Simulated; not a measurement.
All-electron atom: Bh VII in [Rn] 5f14 6d1 (the NIST ground configuration). Method: Dirac Kohn-Sham, PBE, spin-unpolarised, spherical densities, point nucleus; open shells are shared between the two j in proportion to 2j + 1; computed with a radial shooting solver on a logarithmic mesh with Libxc functionals.

Unscreened Slater integrals over Kohn-Sham orbitals (hartree). Large and small components are both included.

F0(6d5/2,6d5/2): 0.52112
F2(6d5/2,6d5/2): 0.28611
F4(6d5/2,6d5/2): 0.19516
F0(6d5/2,6d3/2): 0.53157
F2(6d5/2,6d3/2): 0.29099
G2(6d5/2,6d3/2): 0.28984
G4(6d5/2,6d3/2): 0.19771
F0(6d5/2,5f7/2): 0.63586
F2(6d5/2,5f7/2): 0.20587
F4(6d5/2,5f7/2): 0.10654
G1(6d5/2,5f7/2): 0.080112
G3(6d5/2,5f7/2): 0.070494
G5(6d5/2,5f7/2): 0.056405
F0(6d5/2,6p3/2): 0.57794
F2(6d5/2,6p3/2): 0.29880
G1(6d5/2,6p3/2): 0.34769
G3(6d5/2,6p3/2): 0.22113
F0(6d3/2,6d3/2): 0.54298
F2(6d3/2,6d3/2): 0.29755
F0(6d3/2,5f7/2): 0.65905
F2(6d3/2,5f7/2): 0.22293
G3(6d3/2,5f7/2): 0.081480
G5(6d3/2,5f7/2): 0.064514
F0(6d3/2,6p3/2): 0.59409
F2(6d3/2,6p3/2): 0.31336
G1(6d3/2,6p3/2): 0.37873
G3(6d3/2,6p3/2): 0.24015
F0(5f7/2,5f7/2): 1.0852
F2(5f7/2,5f7/2): 0.54967
F4(5f7/2,5f7/2): 0.36421
F6(5f7/2,5f7/2): 0.26964
F0(5f7/2,6p3/2): 0.78166
F2(5f7/2,6p3/2): 0.31798
G2(5f7/2,6p3/2): 0.16037
G4(5f7/2,6p3/2): 0.12656
F0(6p3/2,6p3/2): 0.67014
F2(6p3/2,6p3/2): 0.37030

Cost: the calculation behind this took 0.26 s of wall time on one thread (processor not recorded).
